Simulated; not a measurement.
S4+, configuration [Ne] 3s2 (the NIST ground configuration). All-electron calculation, Dirac Kohn-Sham, PBE, spin-unpolarised, spherical densities, point nucleus. Program: a radial shooting solver on a logarithmic mesh with Libxc functionals.

Unscreened Slater integrals over Kohn-Sham orbitals (hartree). Large and small components are both included.

\begin{tabular}{lr}
integral & value \\ \hline
F0(3s1/2,3s1/2) & 0.61317 \\
F0(3s1/2,2p3/2) & 0.80858 \\
G1(3s1/2,2p3/2) & 0.067684 \\
F0(3s1/2,2p1/2) & 0.80905 \\
G1(3s1/2,2p1/2) & 0.067659 \\
F0(3s1/2,2s1/2) & 0.80062 \\
G0(3s1/2,2s1/2) & 0.054035 \\
F0(2p3/2,2p3/2) & 2.0839 \\
F2(2p3/2,2p3/2) & 0.96518 \\
F0(2p3/2,2p1/2) & 2.0893 \\
G2(2p3/2,2p1/2) & 0.96566 \\
F0(2p3/2,2s1/2) & 1.9732 \\
G1(2p3/2,2s1/2) & 1.1691 \\
F0(2p1/2,2p1/2) & 2.0947 \\
F0(2p1/2,2s1/2) & 1.9776 \\
G1(2p1/2,2s1/2) & 1.1687 \\
F0(2s1/2,2s1/2) & 1.9003 \\
\end{tabular}

The run behind this took 0.06 s on one thread (processor not recorded).
